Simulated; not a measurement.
Species: Ac19+. Configuration: [Xe] 4f14 5d2.

All-electron calculation, scalar-relativistic Kohn-Sham, PBE, spin-unpolarised, spherical densities, point nucleus. Program: a radial shooting solver on a logarithmic mesh with Libxc functionals.

Energy parts (Ry):
total: -51158.4009
kinetic: 59484.9372
electron-nucleus: -126850.6863
Hartree: 17066.4462
exchange-correlation: -859.0980

Orbitals (lengths in bohr, moments of r in powers of bohr; <r^-3> diverges for s and p1/2; r(90%) holds 90 % of the orbital's charge):
orbital  occ.  eigenvalue (Ry)      <r^2>  <r^-3>  r(90%)
1s          2        -7903.562  0.0002867       -  0.0264
2s          2        -1483.424   0.004303       -  0.0938
2p          6        -1249.878   0.003790   41350  0.0909
3s          2        -391.8215    0.02755       -   0.228
3p          6        -326.4310    0.02922    9912   0.237
3d         10        -267.0528    0.02427    1133   0.223
4s          2        -118.8228     0.1278       -   0.481
4p          6        -97.37089     0.1479    2576   0.521
4d         10        -74.87768     0.1614   267.5   0.554
4f         14        -50.69472     0.1623   59.22   0.578
5s          2        -46.29633     0.5228       -   0.960
5p          6        -39.26182     0.6318   676.7    1.06
5d          2        -31.35391     0.7854   65.14    1.19

The highest occupied level is 5d at -426.59 eV. For comparison, the ionisation energy in NIST's Atomic Spectra Database is 444 eV (theoretical). In exact Kohn-Sham theory the highest level is minus the ionisation energy, but local and semilocal functionals leave it too shallow, through self-interaction and a potential that decays too fast; potentials with the right tail come closer.

Beside tabulated values, note that spin-unpolarised runs miss the spin-polarisation part of the exchange energy of open shells, and scalar-relativistic runs lack spin-orbit coupling.

Run time: the calculation behind this took 0.17 s of wall time on one thread (processor not recorded).
